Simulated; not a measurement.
Input (r2SCAN0/def2-TZVPD):

Input:
```yaml
crystal:
  periodic: [false, false, false]
  atoms:
    - {symbol: C, position_ang: [-2.74580780, -0.62410298, -0.44621749]}
    - {symbol: C, position_ang: [-1.55166197, 0.03437688, 0.23800831]}
    - {symbol: C, position_ang: [-0.26182061, -0.15429577, -0.56306513]}
    - {symbol: C, position_ang: [0.94821232, 0.55620123, -0.03081922]}
    - {symbol: C, position_ang: [2.23192946, 0.40746550, -0.79009125]}
    - {symbol: O, position_ang: [1.18481100, -0.07677074, 1.44513193]}
    - {symbol: H, position_ang: [-2.59357375, -1.69865528, -0.56488593]}
    - {symbol: H, position_ang: [-3.65238228, -0.48011831, 0.14003765]}
    - {symbol: H, position_ang: [-2.91727063, -0.19775165, -1.43616559]}
    - {symbol: H, position_ang: [-1.43427877, -0.37742555, 1.24397570]}
    - {symbol: H, position_ang: [-1.73841208, 1.10447227, 0.36397448]}
    - {symbol: H, position_ang: [-0.39636295, 0.24950048, -1.57309016]}
    - {symbol: H, position_ang: [-0.03163180, -1.21647740, -0.71089481]}
    - {symbol: H, position_ang: [0.73556068, 1.57943068, 0.27182404]}
    - {symbol: H, position_ang: [3.07496941, 0.87801718, -0.28195470]}
    - {symbol: H, position_ang: [2.10963562, 0.92442185, -1.74477500]}
    - {symbol: H, position_ang: [2.46178126, -0.63663556, -1.00583354]}
    - {symbol: H, position_ang: [2.01600122, 0.21864012, 1.85870004]}
    - {symbol: H, position_ang: [1.16236780, -1.05112203, 1.43114127]}
basis:
  gaussian:
    orbitals: def2-TZVPD
hamiltonian:
  xc: {name: r2SCAN0}
total_charge: 1
output: {forces: true}
```

End of the output:

```
Atom 5 at     1.184811    -0.076771     1.445132 Å, force     0.167580    -0.074017    -0.211712 eV/Å
Atom 6 at    -2.593574    -1.698655    -0.564886 Å, force    -0.006979     0.125670     0.016553 eV/Å
Atom 7 at    -3.652382    -0.480118     0.140038 Å, force     0.113068    -0.010475    -0.060277 eV/Å
Atom 8 at    -2.917271    -0.197752    -1.436166 Å, force     0.029806    -0.044054     0.115756 eV/Å
Atom 9 at    -1.434279    -0.377426     1.243976 Å, force    -0.007730     0.033434    -0.096770 eV/Å
Atom 10 at    -1.738412     1.104472     0.363974 Å, force     0.020820    -0.103946    -0.019975 eV/Å
Atom 11 at    -0.396363     0.249500    -1.573090 Å, force     0.025450    -0.024528     0.095787 eV/Å
Atom 12 at    -0.031632    -1.216477    -0.710895 Å, force    -0.014084     0.095095     0.014711 eV/Å
Atom 13 at     0.735561     1.579431     0.271824 Å, force     0.014747    -0.084172    -0.015348 eV/Å
Atom 14 at     3.074969     0.878017    -0.281955 Å, force    -0.102687    -0.049624    -0.047185 eV/Å
Atom 15 at     2.109636     0.924422    -1.744775 Å, force    -0.009859    -0.054893     0.114490 eV/Å
Atom 16 at     2.461781    -0.636636    -1.005834 Å, force    -0.038248     0.108822     0.026145 eV/Å
Atom 17 at     2.016001     0.218640     1.858700 Å, force    -0.278366    -0.118355    -0.172489 eV/Å
Atom 18 at     1.162368    -1.051122     1.431141 Å, force     0.027674     0.344336    -0.014670 eV/Å
Dipole moment:     1.096965    -0.030886     0.489975 e Å
```
